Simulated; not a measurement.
Coulomb parameter of the 5f shell of the nobelium ion No+ in the model configuration [Rn] 5f12.5 7s1 7p1.5, as a second difference U = [E(n + 0.5) + E(n - 0.5) - 2 E(n)] / (0.5)^2 with all orbitals relaxed. "Bare": the charge of the atom changes with n. "Screened": the 7p shell takes up the change at fixed total charge, which measures U(5f,5f) + U(7p,7p) - 2 U(5f,7p). Calculated with a radial shooting solver on a logarithmic mesh with Libxc functionals: scalar-relativistic Kohn-Sham, PBEsol, spin-unpolarised, spherical densities, point nucleus.

case                   configuration  E - E(n) (eV)
start          [Rn] 5f12.5 7s1 7p1.5          0.000
bare +0.5        [Rn] 5f13 7s1 7p1.5        -10.842
bare -0.5        [Rn] 5f12 7s1 7p1.5         14.503
screened +0.5      [Rn] 5f13 7s1 7p1         -7.985
screened -0.5      [Rn] 5f12 7s1 7p2          9.753

U(bare) = 14.641 eV, U(screened by 7p) = 7.070 eV, against the Slater integral F0(5f,5f) = 24.882 eV with frozen orbitals.

Time and hardware: 5 timed runs behind this needed 0.24 to 0.25 s of wall time each (median 0.25 s), on one thread (processor not recorded).
